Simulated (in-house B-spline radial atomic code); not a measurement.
Inner levels of fermium as electrons are removed. A shift is the extra binding of the orbital against the neutral atom ([Rn] 5f5/2(6) 5f7/2(6) 7s2). The density at the nucleus is averaged over the nuclear charge. Computed with a B-spline radial code for spherical atoms: Dirac-Hartree-Fock, jj configuration that fills j = l - 1/2 first, finite nuclei.

A number in brackets counts the electrons of a j subshell.

```csv
ion,configuration,shift of 4p3/2 (eV),shift of 4f5/2 (eV),shift of 2p3/2 (eV),radius of 4p3/2 (bohr),radius of 4f5/2 (bohr),radius of 2p3/2 (bohr),Σ<r²> (bohr²),change of density at nucleus (bohr⁻³)
Fm,[Rn] 5f5/2(6) 5f7/2(6) 7s2,0,0,0,0.31361,0.30144,0.050912,91.969,-
Fm+,[Rn] 5f5/2(6) 5f7/2(6) 7s1,6.5167,6.5165,6.5263,0.31361,0.30144,0.050912,67.924,-132.7
Fm2+,[Rn] 5f5/2(6) 5f7/2(6),14.237,14.238,14.268,0.31361,0.30144,0.050912,52.08,-381.4
Fm3+,[Rn] 5f5/2(6) 5f7/2(5),31.077,31.194,30.82,0.3136,0.30141,0.050912,47.81,-172.1
Fm4+,[Rn] 5f5/2(6) 5f7/2(4),?,?,?,?,?,?,?,?
Fm5+,[Rn] 5f5/2(6) 5f7/2(3),69.935,70.329,69.134,0.31357,0.30129,0.050913,41.361,377.9
Fm6+,[Rn] 5f5/2(6) 5f7/2(2),91.528,92.084,90.504,0.31354,0.30121,0.050913,38.762,706.6
Fm7+,[Rn] 5f5/2(6) 5f7/2(1),?,?,?,?,?,?,?,?
Fm8+,[Rn] 5f5/2(6),?,?,?,?,?,?,?,?
Fm9+,[Rn] 5f5/2(5),164.03,164.68,162.72,0.31341,0.3012,0.050915,32.474,1889
```

(1) Fill in the row of Fm4+.

(2) Fill in the row of Fm7+.

(3) Fill in the row of Fm8+.

## Answers

(1) shift of 4p3/2 (eV): 49.73; shift of 4f5/2 (eV): 49.979; shift of 2p3/2 (eV): 49.19; radius of 4p3/2 (bohr): 0.31359; radius of 4f5/2 (bohr): 0.30136; radius of 2p3/2 (bohr): 0.050913; Σ<r²> (bohr²): 44.329; change of density at nucleus (bohr⁻³): 83.6.

(2) shift of 4p3/2 (eV): 114.4; shift of 4f5/2 (eV): 115.13; shift of 2p3/2 (eV): 113.19; radius of 4p3/2 (bohr): 0.31351; radius of 4f5/2 (bohr): 0.3011; radius of 2p3/2 (bohr): 0.050914; Σ<r²> (bohr²): 36.446; change of density at nucleus (bohr⁻³): 1065.9.

(3) shift of 4p3/2 (eV): 138.45; shift of 4f5/2 (eV): 139.38; shift of 2p3/2 (eV): 137.13; radius of 4p3/2 (bohr): 0.31346; radius of 4f5/2 (bohr): 0.30098; radius of 2p3/2 (bohr): 0.050914; Σ<r²> (bohr²): 34.356; change of density at nucleus (bohr⁻³): 1454.2.

Cost: 10 timed runs behind this needed 1.2 to 2.4 s of wall time each (median 1.6 s), on one thread (processor not recorded).
